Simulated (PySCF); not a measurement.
A GIAO shielding run with PySCF 2.14 (density fitting, non-relativistic, gas phase) on `InChI=1S/C3H14Ge3/c1-3(2)5-6-4/h3H,5-6H2,1-2,4H3`:

```
{"job": {"kind": "nmr", "xc": "PBE0", "basis": "pcSseg-1"}, "charge": 0, "multiplicity": 1}
C     -0.956502    -1.535494    -0.576764
C     -1.681530    -0.422896     0.171720
C     -2.426555     0.514274    -0.772230
Ge    -0.436742     0.584115     1.330523
Ge     1.442693     1.421878     0.035297
Ge     3.164272    -0.271129    -0.182081
H     -1.664890    -2.138854    -1.169512
H     -0.212697    -1.127184    -1.281547
H     -0.425625    -2.220478     0.102863
H     -2.408155    -0.877962     0.867931
H     -3.147356    -0.044545    -1.393051
H     -1.733850     1.026419    -1.460633
H     -2.987736     1.289628    -0.228276
H     -1.179463     1.759278     2.004019
H      0.115125    -0.339150     2.440346
H      0.975737     1.862419    -1.369095
H      2.065982     2.654777     0.722818
H      2.598954    -1.526422    -0.874209
H      3.664119    -0.676351     1.217719
H      4.363124     0.240982    -1.003117
```

Hardware: 1 thread of an Arm Neoverse V1, shared host. The job also computes population analyses, field gradients.

Question: How large is the calculation?

Answer: 128 electrons, 244 basis functions and 1489 auxiliary functions.

Question: How long does it take?

Answer: 59 s of wall time, with 11 SCF cycles and 4 response iterations. Times on a shared host scatter by some tens of per cent.

Question: And these other runs on the same molecule and hardware: GIAO shielding at HF/pcSseg-1?

Answer: HF/pcSseg-1: 244 functions, 39 s.
